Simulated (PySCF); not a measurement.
Run record: geometry optimisation, `[Cl][Hf+]1234([Cl])([Cl])<-[cH]5[cH]->1[cH]->2[c-]->3(Br)[cH]->45` (Hf(C5H4Br)Cl3).

Method: PBE0-D3(BJ)/def2-SVP geometry optimisation, gas phase, def2 core potentials past Kr (PySCF 2.14.0). Start geometry: GFN2-xTB. The command runs a driver script over a list of jobs; the input below is this job's line of settings and its coordinates in Å.

Command:
```bash
OMP_NUM_THREADS=1 python probes_run.py task.json out
```

Input:
```
{"job": {"xc": "PBE0", "basis": "def2-SVP", "d3": "d3bj", "grid": 1, "maxiter": 40, "shake": 0.03, "kind": "geom"}, "charge": 0, "multiplicity": 1}
Hf    -0.016220    -0.074250    -1.279790
C     -1.092400    -0.047850     0.816790
Br    -2.966750    -0.088040     0.290080
C     -0.126440    -1.160710     0.795560
C      1.091480    -0.697900     0.843940
C      1.047820     0.746330     0.876120
C     -0.263500     1.139100     0.821110
H     -0.502480    -2.179740     0.884140
H      1.977410    -1.264450     1.084470
H      1.898360     1.375480     1.071220
H     -0.700260     2.143340     0.949690
Cl     1.908570     0.038530    -2.394360
Cl    -1.182450     1.750130    -2.371170
Cl    -1.092560    -1.723780    -2.344580
```

Output:
```
step   0  E = -4194.09206328  max force = 0.143459
step   1  E = -4194.13008466  max force = 0.034301
step   2  E = -4194.13639162  max force = 0.015116
step   3  E = -4194.14102255  max force = 0.018538
step   4  E = -4194.14214064  max force = 0.014059
step   5  E = -4194.14296418  max force = 0.002819
step   6  E = -4194.14318280  max force = 0.002974
step   7  E = -4194.14331241  max force = 0.003950
step   8  E = -4194.14335784  max force = 0.001661
step   9  E = -4194.14335835  max force = 0.000471
step  10  E = -4194.14335964  max force = 0.000635
step  11  E = -4194.14336159  max force = 0.000382
optimisation converged
```

Energies in Eh; «max force» is the largest Cartesian gradient component in Eh/bohr.

Q: How much energy does the optimisation release, in kcal/mol?

A: E(step 0) − E(last step) = 0.051298 Eh, which is 32.2 kcal/mol.

Q: Give the first gradient maximum in eV/Å.

A: With 1 Eh/bohr = 51.422 eV/Å, 7.377 eV/Å.

In short: final energy -4194.14336 Eh after 11 steps; dipole 3.94 D.

The run took 11 min wall on one thread of an AMD EPYC, no GPU, shared host, and the process peaked at 1.3 GiB of memory.
Labels such as C1 count atoms from 1, the log's own numbers from 0.
